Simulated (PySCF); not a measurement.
Mapped SMILES: `[CH:1]#[C:2][SiH2:3][O:4]/[CH:5]=[CH:6]/[CH2:7][CH:8]=[CH2:9]`. Hydrogens are named by the atom that carries them. Ha(C9) is cis to C7; Hb(C9) is trans to C7.

[PySCF 2.14: shielding tensors at HF/pcSseg-1 (GIAO); geometry: PBE0-D3(BJ)/def2-SVP; no relativistic terms; in vacuum; equivalent nuclei averaged; one conformer]

Problem. List the cross peaks expected in HSQC, COSY and HMBC spectra.

Solution. 

HSQC (one-bond C–H):
```
           δH          δC
 6.43 (H(C5))  151.1 (C5)
 5.77 (H(C8))  149.1 (C8)
5.34 (Ha(C9))  121.7 (C9)
5.16 (Hb(C9))  121.7 (C9)
 4.86 (H(C6))  113.1 (C6)
 2.91 (H(C1))  110.4 (C1)
 2.45 (H(C7))   31.9 (C7)
```

COSY cross peaks (H two or three bonds apart, from the bond graph; peaks can be absent where the dihedral angle is near 90°):
```
           δH             δH
 6.43 (H(C5))   4.86 (H(C6))
 5.77 (H(C8))  5.34 (Ha(C9))
 5.77 (H(C8))  5.16 (Hb(C9))
 5.77 (H(C8))   2.45 (H(C7))
5.34 (Ha(C9))  5.16 (Hb(C9))
 4.86 (H(C6))   2.45 (H(C7))
```

HMBC (two and three bonds, from the bond graph):
```
           δH                                              δC
 6.43 (H(C5))                           113.1 (C6), 31.9 (C7)
 5.77 (H(C8))               121.7 (C9), 113.1 (C6), 31.9 (C7)
5.34 (Ha(C9))                           149.1 (C8), 31.9 (C7)
5.16 (Hb(C9))                           149.1 (C8), 31.9 (C7)
 4.86 (H(C6))               151.1 (C5), 149.1 (C8), 31.9 (C7)
4.37 (H(Si3))               151.1 (C5), 110.4 (C1), 83.9 (C2)
 2.91 (H(C1))                                       83.9 (C2)
 2.45 (H(C7))  151.1 (C5), 149.1 (C8), 121.7 (C9), 113.1 (C6)
```

δ = σ(ref) − σ, references computed at the same level: 1H, 13C against TMS.

Short H···H contacts in this conformer between protons four or more bonds apart (candidates for NOE cross peaks, intensity ∝ r⁻⁶): H(C5)···H(C7) 2.38 Å, H(C7)···Ha(C9) 2.44 Å, H(Si3)···H(C6) 2.77 Å.

Shifts are as computed. Against solution values, carbons near 30 ppm lie about -0 ppm off and those near 130 ppm about +7 ppm. Of 1211 compounds with measured shifts, 218 miss one by over three times the rms of a fit or turn the order of signals round; such compounds aren't used in these exercises.

Run time: the HF/pcSseg-1 NMR shielding run behind this (19 atoms in its input) took 31 s of wall time on one thread of Intel Xeon at 2.7 GHz, with a peak memory of 1.1 GiB. The host was shared with other jobs.
